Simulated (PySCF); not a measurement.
PySCF input file for 1,2,2-trisilylethylsilane (C2H14Si4), SMILES [SiH3]C([SiH3])C([SiH3])[SiH3], PBE/def2-TZVP. The structure is a stationary point at ωB97X-D3(BJ)/def2-SVP. Other conformers were not sampled.

```python
import numpy as np
from pyscf import gto, scf, dft, lo
from pyscf.data import radii

mol = gto.M(
    atom='''
    Si   -0.72361629    2.12777543    0.91105568
    C     0.39601718    0.67102337    0.47451255
    Si    1.36379358    1.05991063   -1.10119018
    C    -0.39601720   -0.67102338    0.47451254
    Si    0.72361627   -2.12777543    0.91105570
    Si   -1.36379356   -1.05991064   -1.10119021
    H     0.08178492    3.37626194    1.05587484
    H    -1.75617872    2.34377001   -0.14328371
    H    -1.41893852    1.83944348    2.20192812
    H     1.15403144    0.66217193    1.28318626
    H     2.20428726    2.26740307   -0.85262876
    H     0.42130128    1.35806984   -2.22004114
    H     2.24487215   -0.07128804   -1.51022783
    H    -1.15403145   -0.66217194    1.28318624
    H    -0.08178494   -3.37626194    1.05587484
    H     1.41893847   -1.83944347    2.20192815
    H     1.75617872   -2.34377001   -0.14328366
    H    -0.42130123   -1.35806984   -2.22004114
    H    -2.24487211    0.07128804   -1.51022787
    H    -2.20428724   -2.26740308   -0.85262881
    ''',
    basis='def2-TZVP',
    charge=0,
    spin=0,
    symmetry=True,
    max_memory=1600,
    verbose=4,
)
mf = dft.RKS(mol, xc='pbe').density_fit(auxbasis='def2-universal-jkfit')
mf.grids.level = 3
mf.conv_tol = 1e-10
mf.max_cycle = 100
mf.kernel()
mf.analyze()

dm = mf.make_rdm1()
dma, dmb = (dm[0], dm[1]) if dm.ndim == 3 else (dm / 2, dm / 2)
S, Zs, sl = mol.intor('int1e_ovlp'), mol.atom_charges(), mol.aoslice_by_atom()[:, 2:]
def atom_sum(d, blocks=sl):
    return np.array([d[p0:p1].sum() for p0, p1 in blocks])
pop = {'Mulliken': (atom_sum(np.diag(dma @ S)), atom_sum(np.diag(dmb @ S)))}
for name, c in (('lowdin', lo.orth_ao(mol, 'lowdin', pre_orth_ao=None)), ('meta_lowdin', lo.orth_ao(mol, 'meta_lowdin'))):
    c = S @ c
    pop[name] = (atom_sum(np.diag(c.T @ dma @ c)), atom_sum(np.diag(c.T @ dmb @ c)))
orbo = mf.mo_coeff[:, mf.mo_occ > 0]
c = S @ lo.vec_lowdin(lo.iao.iao(mol, orbo), S)
ref = lo.iao.reference_mol(mol).aoslice_by_atom()[:, 2:]
pop['IAO'] = (atom_sum(np.diag(c.T @ dma @ c), ref), atom_sum(np.diag(c.T @ dmb @ c), ref))
for name, (a, b) in pop.items():
    print(name, 'charges', (Zs - a - b).round(4), 'spin', (a - b).round(4))
PS, RS = (dma + dmb) @ S, (dma - dmb) @ S
mayer = np.array([[(PS[a:b, c:d] * PS[c:d, a:b].T + RS[a:b, c:d] * RS[c:d, a:b].T).sum() for c, d in sl] for a, b in sl])
c = S @ lo.orth_ao(mol, 'lowdin', pre_orth_ao=None)
wa, wb = c.T @ dma @ c, c.T @ dmb @ c
wiberg = np.array([[2 * (wa[a:b, e:f]**2 + wb[a:b, e:f]**2).sum() for e, f in sl] for a, b in sl])
for i in range(mol.natm):
    for j in range(i):
        if max(mayer[i, j], wiberg[i, j]) > 0.1:
            print(f'bond order {mol.atom_symbol(j)}{j + 1}-{mol.atom_symbol(i)}{i + 1}: Mayer {mayer[i, j]:.3f}, Wiberg (Lowdin) {wiberg[i, j]:.3f}')
# multipoles about the centre of nuclear charge
Zn = np.array([gto.charge(mol.atom_pure_symbol(i)) for i in range(mol.natm)])
O = Zn @ mol.atom_coords() / Zn.sum()
R = mol.atom_coords() - O
with mol.with_common_orig(O):
    r, rr = mol.intor('int1e_r'), mol.intor('int1e_rr').reshape(3, 3, mol.nao, mol.nao)
dip = (Zs @ R - np.einsum('xij,ij->x', r, dma + dmb)) * 2.541746473
q2 = np.einsum('a,ax,ay->xy', Zs, R, R) - np.einsum('xyij,ij->xy', rr, dma + dmb)
quad = (1.5 * q2 - 0.5 * np.trace(q2) * np.eye(3)) * 1.3450342
print('dipole / D', dip.round(4), 'traceless quadrupole (Buckingham) / D A', quad.round(4))
# charges fitted to the electrostatic potential on shells of 1.4 to 2.0 van der Waals radii
rv = radii.VDW[Zn]
leb = dft.LebedevGrid.MakeAngularGrid(50)[:, :3]
pts = np.vstack([p for s in (1.4, 1.6, 1.8, 2.0) for i in range(mol.natm) for p in [mol.atom_coord(i) + s * rv[i] * leb]
                 for p in [p[(np.linalg.norm(p[:, None] - mol.atom_coords(), axis=2) >= s * rv - 1e-6).all(1)]]])
A = 1 / np.linalg.norm(pts[:, None] - mol.atom_coords(), axis=2)
V = A @ Zs - np.hstack([np.einsum('gij,ij->g', mol.intor('int1e_grids', grids=p), dma + dmb) for p in np.array_split(pts, 40)])
n = mol.natm
esp = np.linalg.solve(np.block([[A.T @ A, np.ones((n, 1))], [np.ones((1, n)), np.zeros((1, 1))]]), np.r_[A.T @ V, mol.charge])[:n]
print('ESP charges', esp.round(4))
```

Output:

```
[...]
pop of  1 C 2py           1.08331
pop of  1 C 2pz           1.17874
pop of  1 C 3px           0.00096
pop of  1 C 3py           0.00092
pop of  1 C 3pz           0.00105
pop of  1 C 4px           0.00065
pop of  1 C 4py           0.00074
pop of  1 C 4pz           0.00056
pop of  1 C 3dxy          0.00069
pop of  1 C 3dyz          0.00060
pop of  1 C 3dz^2         0.00033
pop of  1 C 3dxz          0.00072
pop of  1 C 3dx2-y2       0.00067
pop of  1 C 4dxy          0.00022
pop of  1 C 4dyz          0.00021
pop of  1 C 4dz^2         0.00018
pop of  1 C 4dxz          0.00034
pop of  1 C 4dx2-y2       0.00024
pop of  1 C 4f-3          0.00004
pop of  1 C 4f-2          0.00014
pop of  1 C 4f-1          0.00006
pop of  1 C 4f+0          0.00010
pop of  1 C 4f+1          0.00077
pop of  1 C 4f+2          0.00012
pop of  1 C 4f+3          0.00043
pop of  2 Si 1s           1.99998
pop of  2 Si 2s           1.99955
pop of  2 Si 3s           1.09263
pop of  2 Si 4s           0.00276
pop of  2 Si 5s           0.00025
pop of  2 Si 2px          1.99978
pop of  2 Si 2py          1.99978
pop of  2 Si 2pz          1.99978
pop of  2 Si 3px          0.82628
pop of  2 Si 3py          0.86064
pop of  2 Si 3pz          0.75770
pop of  2 Si 4px          0.00607
pop of  2 Si 4py          0.00513
pop of  2 Si 4pz          0.00673
pop of  2 Si 5px          0.00062
pop of  2 Si 5py          0.00078
pop of  2 Si 5pz          0.00075
pop of  2 Si 6px          0.00009
pop of  2 Si 6py          0.00009
pop of  2 Si 6pz          0.00011
pop of  2 Si 3dxy         0.00605
pop of  2 Si 3dyz         0.00318
pop of  2 Si 3dz^2        0.00373
pop of  2 Si 3dxz         0.00726
pop of  2 Si 3dx2-y2      0.00287
pop of  2 Si 4dxy         0.00333
pop of  2 Si 4dyz         0.00101
pop of  2 Si 4dz^2        0.00180
pop of  2 Si 4dxz         0.00192
pop of  2 Si 4dx2-y2      0.00023
pop of  2 Si 4f-3         0.00013
pop of  2 Si 4f-2         0.00037
pop of  2 Si 4f-1         0.00007
pop of  2 Si 4f+0         0.00012
pop of  2 Si 4f+1         0.00076
pop of  2 Si 4f+2         0.00011
pop of  2 Si 4f+3         0.00045
pop of  3 C 1s            1.99986
pop of  3 C 2s            1.08300
pop of  3 C 3s            0.00075
pop of  3 C 4s            0.00228
pop of  3 C 5s            0.00021
pop of  3 C 2px           1.14190
pop of  3 C 2py           1.08331
pop of  3 C 2pz           1.17874
pop of  3 C 3px           0.00096
pop of  3 C 3py           0.00092
pop of  3 C 3pz           0.00105
pop of  3 C 4px           0.00065
pop of  3 C 4py           0.00074
pop of  3 C 4pz           0.00056
pop of  3 C 3dxy          0.00069
pop of  3 C 3dyz          0.00060
pop of  3 C 3dz^2         0.00033
pop of  3 C 3dxz          0.00072
pop of  3 C 3dx2-y2       0.00067
pop of  3 C 4dxy          0.00022
pop of  3 C 4dyz          0.00021
pop of  3 C 4dz^2         0.00018
pop of  3 C 4dxz          0.00034
pop of  3 C 4dx2-y2       0.00024
pop of  3 C 4f-3          0.00004
pop of  3 C 4f-2          0.00014
pop of  3 C 4f-1          0.00006
pop of  3 C 4f+0          0.00010
pop of  3 C 4f+1          0.00077
pop of  3 C 4f+2          0.00012
pop of  3 C 4f+3          0.00043
pop of  4 Si 1s           1.99998
pop of  4 Si 2s           1.99955
pop of  4 Si 3s           1.09348
pop of  4 Si 4s           0.00284
pop of  4 Si 5s           0.00025
pop of  4 Si 2px          1.99978
pop of  4 Si 2py          1.99978
pop of  4 Si 2pz          1.99978
pop of  4 Si 3px          0.81071
pop of  4 Si 3py          0.76505
pop of  4 Si 3pz          0.85035
pop of  4 Si 4px          0.00648
pop of  4 Si 4py          0.00625
pop of  4 Si 4pz          0.00645
pop of  4 Si 5px          0.00061
pop of  4 Si 5py          0.00092
pop of  4 Si 5pz          0.00057
pop of  4 Si 6px          0.00010
pop of  4 Si 6py          0.00011
pop of  4 Si 6pz          0.00008
pop of  4 Si 3dxy         0.00656
pop of  4 Si 3dyz         0.00238
pop of  4 Si 3dz^2        0.00439
pop of  4 Si 3dxz         0.00732
pop of  4 Si 3dx2-y2      0.00249
pop of  4 Si 4dxy         0.00167
pop of  4 Si 4dyz         0.00047
pop of  4 Si 4dz^2        0.00151
pop of  4 Si 4dxz         0.00274
pop of  4 Si 4dx2-y2      0.00145
pop of  4 Si 4f-3         0.00005
pop of  4 Si 4f-2         0.00027
pop of  4 Si 4f-1         0.00012
pop of  4 Si 4f+0         0.00011
pop of  4 Si 4f+1         0.00067
pop of  4 Si 4f+2         0.00029
pop of  4 Si 4f+3         0.00055
pop of  5 Si 1s           1.99998
pop of  5 Si 2s           1.99955
pop of  5 Si 3s           1.09263
pop of  5 Si 4s           0.00276
pop of  5 Si 5s           0.00025
pop of  5 Si 2px          1.99978
pop of  5 Si 2py          1.99978
pop of  5 Si 2pz          1.99978
pop of  5 Si 3px          0.82628
pop of  5 Si 3py          0.86064
pop of  5 Si 3pz          0.75770
pop of  5 Si 4px          0.00607
pop of  5 Si 4py          0.00513
pop of  5 Si 4pz          0.00673
pop of  5 Si 5px          0.00062
pop of  5 Si 5py          0.00078
pop of  5 Si 5pz          0.00075
pop of  5 Si 6px          0.00009
pop of  5 Si 6py          0.00009
pop of  5 Si 6pz          0.00011
pop of  5 Si 3dxy         0.00605
pop of  5 Si 3dyz         0.00318
pop of  5 Si 3dz^2        0.00373
pop of  5 Si 3dxz         0.00726
pop of  5 Si 3dx2-y2      0.00287
pop of  5 Si 4dxy         0.00333
pop of  5 Si 4dyz         0.00101
pop of  5 Si 4dz^2        0.00180
pop of  5 Si 4dxz         0.00192
pop of  5 Si 4dx2-y2      0.00023
pop of  5 Si 4f-3         0.00013
pop of  5 Si 4f-2         0.00037
pop of  5 Si 4f-1         0.00007
pop of  5 Si 4f+0         0.00012
pop of  5 Si 4f+1         0.00076
pop of  5 Si 4f+2         0.00011
pop of  5 Si 4f+3         0.00045
pop of  6 H 1s            1.06998
pop of  6 H 2s            0.00301
pop of  6 H 3s            0.00054
pop of  6 H 2px           0.00095
pop of  6 H 2py           0.00216
pop of  6 H 2pz           0.00004
pop of  7 H 1s            1.07054
pop of  7 H 2s            0.00267
pop of  7 H 3s            0.00058
pop of  7 H 2px           0.00151
pop of  7 H 2py           0.00010
pop of  7 H 2pz           0.00165
pop of  8 H 1s            1.07370
pop of  8 H 2s            0.00285
pop of  8 H 3s            0.00056
pop of  8 H 2px           0.00065
pop of  8 H 2py           0.00017
pop of  8 H 2pz           0.00226
pop of  9 H 1s            0.86345
pop of  9 H 2s            0.00364
pop of  9 H 3s            0.00251
pop of  9 H 2px           0.00036
pop of  9 H 2py           0.00017
pop of  9 H 2pz           0.00043
pop of  10 H 1s           1.06728
pop of  10 H 2s           0.00301
pop of  10 H 3s           0.00045
pop of  10 H 2px          0.00095
pop of  10 H 2py          0.00196
pop of  10 H 2pz          0.00013
pop of  11 H 1s           1.07219
pop of  11 H 2s           0.00275
pop of  11 H 3s           0.00062
pop of  11 H 2px          0.00128
pop of  11 H 2py          0.00017
pop of  11 H 2pz          0.00179
pop of  12 H 1s           1.06654
pop of  12 H 2s           0.00279
pop of  12 H 3s           0.00059
pop of  12 H 2px          0.00105
pop of  12 H 2py          0.00184
pop of  12 H 2pz          0.00026
pop of  13 H 1s           0.86345
pop of  13 H 2s           0.00364
pop of  13 H 3s           0.00251
pop of  13 H 2px          0.00036
pop of  13 H 2py          0.00017
pop of  13 H 2pz          0.00043
pop of  14 H 1s           1.06998
pop of  14 H 2s           0.00301
pop of  14 H 3s           0.00054
pop of  14 H 2px          0.00095
pop of  14 H 2py          0.00216
pop of  14 H 2pz          0.00004
pop of  15 H 1s           1.07370
pop of  15 H 2s           0.00285
pop of  15 H 3s           0.00056
pop of  15 H 2px          0.00065
pop of  15 H 2py          0.00017
pop of  15 H 2pz          0.00226
pop of  16 H 1s           1.07054
pop of  16 H 2s           0.00267
pop of  16 H 3s           0.00058
pop of  16 H 2px          0.00151
pop of  16 H 2py          0.00010
pop of  16 H 2pz          0.00165
pop of  17 H 1s           1.07219
pop of  17 H 2s           0.00275
pop of  17 H 3s           0.00062
pop of  17 H 2px          0.00128
pop of  17 H 2py          0.00017
pop of  17 H 2pz          0.00179
pop of  18 H 1s           1.06654
pop of  18 H 2s           0.00279
pop of  18 H 3s           0.00059
pop of  18 H 2px          0.00105
pop of  18 H 2py          0.00184
pop of  18 H 2pz          0.00026
pop of  19 H 1s           1.06728
pop of  19 H 2s           0.00301
pop of  19 H 3s           0.00045
pop of  19 H 2px          0.00095
pop of  19 H 2py          0.00196
pop of  19 H 2pz          0.00013
 [note: PySCF takes these on meta-Lowdin orbitals]
 ** Mulliken atomic charges  **
charge of    0Si =      0.42384
charge of    1C =     -0.50080
charge of    2Si =      0.40710
charge of    3C =     -0.50080
charge of    4Si =      0.42384
charge of    5Si =      0.40710
charge of    6H =     -0.07669
charge of    7H =     -0.07704
charge of    8H =     -0.08020
charge of    9H =      0.12943
charge of   10H =     -0.07378
charge of   11H =     -0.07880
charge of   12H =     -0.07307
charge of   13H =      0.12943
charge of   14H =     -0.07669
charge of   15H =     -0.08020
charge of   16H =     -0.07704
charge of   17H =     -0.07880
charge of   18H =     -0.07307
charge of   19H =     -0.07378
Dipole moment(X, Y, Z, Debye):  0.00000,  0.00000,  0.73591
Mulliken charges [ 0.0964 -0.178   0.0637 -0.178   0.0964  0.0637 -0.0204 -0.0124 -0.0247
  0.1075 -0.0186 -0.0043 -0.0092  0.1075 -0.0204 -0.0247 -0.0124 -0.0043
 -0.0092 -0.0186] spin [0. 0. 0. 0. 0. 0. 0. 0. 0. 0. 0. 0. 0. 0. 0. 0. 0. 0. 0. 0.]
lowdin charges [ 0.2322 -0.4833  0.2192 -0.4833  0.2322  0.2192 -0.025  -0.0237 -0.0271
  0.1725 -0.0234 -0.0175 -0.0239  0.1725 -0.025  -0.0271 -0.0237 -0.0175
 -0.0239 -0.0234] spin [0. 0. 0. 0. 0. 0. 0. 0. 0. 0. 0. 0. 0. 0. 0. 0. 0. 0. 0. 0.]
meta_lowdin charges [ 0.4238 -0.5008  0.4071 -0.5008  0.4238  0.4071 -0.0767 -0.077  -0.0802
  0.1294 -0.0738 -0.0788 -0.0731  0.1294 -0.0767 -0.0802 -0.077  -0.0788
 -0.0731 -0.0738] spin [0. 0. 0. 0. 0. 0. 0. 0. 0. 0. 0. 0. 0. 0. 0. 0. 0. 0. 0. 0.]
IAO charges [ 0.5539 -0.6302  0.5354 -0.6302  0.5539  0.5354 -0.1023 -0.1042 -0.1061
  0.1557 -0.0981 -0.1054 -0.0987  0.1557 -0.1023 -0.1061 -0.1042 -0.1054
 -0.0987 -0.0981] spin [0. 0. 0. 0. 0. 0. 0. 0. 0. 0. 0. 0. 0. 0. 0. 0. 0. 0. 0. 0.]
bond order Si1-C2: Mayer 0.981, Wiberg (Lowdin) 1.120
bond order Si1-Si3: Mayer 0.071, Wiberg (Lowdin) 0.211
bond order C2-Si3: Mayer 0.982, Wiberg (Lowdin) 1.132
bond order Si1-C4: Mayer 0.039, Wiberg (Lowdin) 0.171
bond order C2-C4: Mayer 0.933, Wiberg (Lowdin) 1.174
bond order Si3-C4: Mayer 0.028, Wiberg (Lowdin) 0.145
bond order C2-Si5: Mayer 0.039, Wiberg (Lowdin) 0.171
bond order C4-Si5: Mayer 0.981, Wiberg (Lowdin) 1.120
bond order C2-Si6: Mayer 0.028, Wiberg (Lowdin) 0.145
bond order C4-Si6: Mayer 0.982, Wiberg (Lowdin) 1.132
bond order Si5-Si6: Mayer 0.071, Wiberg (Lowdin) 0.211
bond order Si1-H7: Mayer 0.946, Wiberg (Lowdin) 0.939
bond order Si1-H8: Mayer 0.944, Wiberg (Lowdin) 0.942
bond order Si1-H9: Mayer 0.937, Wiberg (Lowdin) 0.936
bond order C2-H10: Mayer 0.883, Wiberg (Lowdin) 0.763
bond order Si3-H11: Mayer 0.947, Wiberg (Lowdin) 0.935
bond order Si3-H12: Mayer 0.935, Wiberg (Lowdin) 0.927
bond order Si3-H13: Mayer 0.942, Wiberg (Lowdin) 0.936
bond order C4-H14: Mayer 0.883, Wiberg (Lowdin) 0.763
bond order Si5-H15: Mayer 0.946, Wiberg (Lowdin) 0.939
bond order Si5-H16: Mayer 0.937, Wiberg (Lowdin) 0.936
bond order Si5-H17: Mayer 0.944, Wiberg (Lowdin) 0.942
bond order Si6-H18: Mayer 0.935, Wiberg (Lowdin) 0.927
bond order Si6-H19: Mayer 0.942, Wiberg (Lowdin) 0.936
bond order Si6-H20: Mayer 0.947, Wiberg (Lowdin) 0.935
dipole / D [0.     0.     0.7359] traceless quadrupole (Buckingham) / D A [[ 1.0444  0.9388  0.    ]
 [ 0.9388 -2.2481  0.    ]
 [ 0.      0.      1.2037]]
ESP charges [ 0.0738 -0.1704  0.0907 -0.1704  0.0738  0.0907 -0.0248 -0.013  -0.0397
  0.1557 -0.0304 -0.0171 -0.0248  0.1557 -0.0248 -0.0397 -0.013  -0.0171
 -0.0248 -0.0304]
```

The calculation finished and met its thresholds.

Cost: very roughly 70 core-seconds.
